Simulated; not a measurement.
## Molecular dynamics of B₉H₂N₉O

The input (input.yaml):

```yaml
crystal:
  lattice:
    - [7.53, 0.0, 0.0]
    - [-3.765, 6.521171, 0.0]
    - [0.0, 0.0, 12.0]
  atoms:
    - { symbol: B, position: [-0.00064884, -0.00410929, 0.06450705] }
    - { symbol: "N", position: [0.22164773, 0.10703908, 0.06488172] }
    - { symbol: B, position: [-0.00071296, 0.32915652, 0.06513073] }
    - { symbol: "N", position: [0.22166174, 0.44038373, 0.06537607] }
    - { symbol: B, position: [-0.00058457, 0.6626626, 0.06483367] }
    - { symbol: "N", position: [0.2216623, 0.77371741, 0.06495214] }
    - { symbol: B, position: [0.33274655, -0.00411246, 0.06509372] }
    - { symbol: "N", position: [0.55501223, 0.10706489, 0.06525501] }
    - { symbol: B, position: [0.33219215, 0.32889462, 0.06556715] }
    - { symbol: "N", position: [0.55498709, 0.4404606, 0.06783142] }
    - { symbol: B, position: [0.3327564, 0.66271462, 0.06493861] }
    - { symbol: "N", position: [0.5550014, 0.77376389, 0.0646666] }
    - { symbol: B, position: [0.66622863, -0.00396, 0.06487024] }
    - { symbol: "N", position: [0.88833466, 0.1070624, 0.064789] }
    - { symbol: B, position: [0.66642105, 0.32901348, 0.06588353] }
    - { symbol: "N", position: [0.8883162, 0.44037479, 0.06512231] }
    - { symbol: B, position: [0.66665474, 0.66339704, 0.06503944] }
    - { symbol: "N", position: [0.88840572, 0.77378905, 0.06380219] }
    - { symbol: O, position: [0.60222785, 0.53073378, 0.33398201] }
    - { symbol: H, position: [0.51053876, 0.58111155, 0.35422127] }
    - { symbol: H, position: [0.56341688, 0.48284543, 0.25758891] }
basis:
  ecutwfc: 420.0
kpoints:
  mp_grid: { grid: [2, 2, 1] }
hamiltonian:
  xc: pbe
  dispersion: d3bj
scf:
  occupations: { method: fermi_dirac, width: 0.05 }
  lower_state_search: "off"
md:
  timestep: 0.5
  n_steps: 90
  ensemble: nvt_langevin
  temperature: 900.0
  initial_velocities: maxwell_boltzmann
  seed: 668446
  friction: 0.005
```

Launched with:

```bash
$ dft run input.yaml --threads 1 --pin off --max-ram 3072MiB --backend cpu --events-out ev --progress --plain --runs-dir out
```

It starts from a partly relaxed structure (largest force component 0.08 eV/Å).

Output, in part (step lines):

```
md step     0: t =     0.00 fs  T =   857.1 K  F+E_penalty+E_count = -5482.61746388 eV  E_kin = 2.326680 eV  (7 SCF iters)
[... lines left out ...]
```

The steps, from the saved trajectory:

```csv
time (fs),T (K),potential energy less start (eV)
0.0,857,0.000
1.5,789,0.191
3.0,650,0.662
4.5,443,1.199
6.0,314,1.607
7.5,310,1.745
9.0,363,1.648
10.5,442,1.488
12.0,515,1.349
13.5,533,1.282
15.0,486,1.323
16.5,445,1.354
18.0,455,1.341
19.5,446,1.307
21.0,440,1.257
22.5,461,1.203
24.0,487,1.191
25.5,474,1.233
27.0,485,1.293
28.5,424,1.398
30.0,389,1.480
31.5,380,1.477
33.0,453,1.408
34.5,517,1.274
36.0,539,1.162
37.5,531,1.203
39.0,495,1.286
40.5,518,1.346
42.0,490,1.465
43.5,499,1.505
45.0,542,1.483
```

All steps were run. The mean temperature of the second half is 47 % below the set value. A run of 0.045 ps of so small a system gives no equilibrium averages. Limits of this set-up: slab without dipole correction.

Mean squared displacements from the first frame to the last, about the centre of mass: B 0.02 Å², N 0.02 Å², O 0.04 Å², H 0.67 Å².

Last frame:

```xyz
21
Lattice="7.5300 0.0000 0.0000 -3.7650 6.5212 0.0000 0.0000 0.0000 12.0000" Properties=species:S:1:pos:R:3
B -0.047 0.017 0.962
N 1.156 0.759 0.953
B -1.240 2.168 0.692
N -0.045 2.891 0.632
B -2.459 4.350 0.816
N -1.232 5.037 0.803
B 2.422 -0.003 0.954
N 3.674 0.680 0.934
B 1.215 2.114 0.754
N 2.539 2.866 0.678
B 0.025 4.301 0.727
N 1.255 5.049 0.622
B 4.981 -0.019 0.803
N 6.261 0.746 0.858
B 3.812 2.109 0.786
N 5.030 2.908 0.684
B 2.506 4.271 0.534
N 3.798 5.126 0.725
O 2.624 3.279 4.027
H 1.693 3.056 3.861
H 3.111 3.536 3.222
```

Run time: 6.2 min on 1 thread of Intel(R) Xeon(R) Platinum 8488C (Sapphire Rapids), on a shared host, peak memory 0.85 GiB.
